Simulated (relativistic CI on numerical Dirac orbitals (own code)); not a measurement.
# Sensitivity of the levels of Ra⁷³⁺ to α and to the nuclear radius

These numbers are calculated, not measured: Dirac-Coulomb-Breit CI, orbitals from a KLI potential per configuration, derivatives by finite differences, unscaled Slater integrals, QED left out (own radial code, finite nucleus).

Configurations in the expansion (outside the closed core [Ne]): 3s2.3p3, 3s2.3p2.3d, 3s.3p4, 3s2.3p.3d2, 3p5, 3s.3p3.3d, 3p3.3d2, 3s.3p2.3d2. Levels of other configurations are missing.

With x = (α/α₀)² − 1 an excitation energy changes as ω = ω₀ + qx; K = 2q/ω₀ is the relative enhancement. Terms are leading LS components, so labels can repeat. The field-shift factor is F = δν/δ⟨r²⟩ for the transition from the lowest level.

Lowest level 3s2.3p3 2P°_3/2.

```
            Level  ω₀ (cm⁻¹)   q (cm⁻¹)  F (GHz/fm²)
3s2.3p2.3d 2D_3/2    2347240     185900           89
3s2.3p2.3d 2D_5/2    3949630  1.721e+06          143
  3s2.3p3 4S°_3/2    6539548  9.028e+06        -3180
  3s2.3p3 2D°_5/2    6653817  9.014e+06        -3200
  3s2.3p3 2P°_1/2    6812387  9.034e+06        -3180
    3s.3p4 4P_5/2    8488812  9.668e+06       -29500
    3s.3p4 2P_3/2    8735605  9.434e+06       -16300
    3s.3p4 2S_1/2    8794916  9.594e+06       -24300
3s2.3p2.3d 4F_5/2    8844883  9.187e+06        -3380
3s2.3p2.3d 4D_1/2    8884652  9.235e+06        -4820
3s2.3p2.3d 4D_3/2    8906522  9.289e+06        -8410
3s2.3p2.3d 2G_7/2    8966790  9.171e+06        -3060
3s2.3p2.3d 2D_5/2    9290522  9.281e+06        -4320
```

At this charge energies of transitions that change n are usually good to better than 1 %, and those within a shell (Δn = 0) to a few per cent.

(1) Which transition from the lowest level has the largest |K|?

Results:

(1) 3s2.3p3 4S°_3/2 at 6539548 cm⁻¹, K = 2.76.
